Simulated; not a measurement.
Reactions of GeH4Se, SMILES `[GeH3][SeH]`.

Isolated molecules relaxed with PBE0-D4/def2-TZVP; ΔE leaves out vibrations. CCSD(T)/CBS is the MP2 limit (def2-TZVPP, def2-QZVPP) plus CCSD(T) − MP2 in def2-TZVPP, frozen cores. This one scheme is used for every species. Double bonds are as drawn, so ΔE can hold a change between cis and trans. No spin–orbit coupling; open shells (•) take unrestricted orbitals. def2 core potentials past Kr. For Ge, In, Se outer-core shells are correlated without core-valence functions, which leaves a few kJ/mol of doubt a bond. Scalar relativity is left out up to krypton. One conformer a species, not always the lowest.

(1) Order these by ΔE at CCSD(T)/CBS, lowest first. (An estimate is asked.)
A. `[GeH3][SeH]` + `C=N` → `C=[N][GeH3]` + H₂Se
B. `[GeH3][SeH]` + `C/C=N\[SiH3]` → `C/C=[N]\[GeH3]` + `[SiH3][SeH]`
C. `[GeH3][SeH]` + `C[CH2][Zn][CH3]` → `[CH3][Zn][CH2][CH2][GeH3]` + H₂Se
D. `[GeH3][SeH]` + `[OH]`• → `[GeH3][Se]`• + H₂O
E. `[GeH3][SeH]` + `F[C](F)F`• → `[GeH3][Se]`• + `FC(F)F`
F. `[GeH3][SeH]` + `[CH3][In]([F])[Cl]` → `[CH3][In]([F])[SeH]` + `[Cl][GeH3]`
G. `[GeH3][SeH]` + `N[SiH2]S` → `N[SiH2][S][GeH3]` + H₂Se
H. `[GeH3][SeH]` + `C[B]([AlH2])[GeH3]` → `[GeH3][Se][GeH3]` + `C[BH][AlH2]`

Largest T1 diagnostic: 0.014, for `F[C](F)F`•.

## Answers

(1) D (-1.76 eV), E (-1.23 eV), H (-0.61 eV), F (-0.11 eV), G (+0.03 eV), B (+0.34 eV), A (+0.61 eV), C (+0.69 eV).

Wall-clock times of runs on species here: PBE0-D4/def2-TZVP vibrational analysis (19 runs), 0.8 s to 6.4 min each. They ran on 2 to 4 threads of various AMD EPYC, Arm Neoverse and Intel Xeon processors (where recorded), plus one NVIDIA H100 GPU for 2 of the runs. Some shared hosts and GPUs; development build.
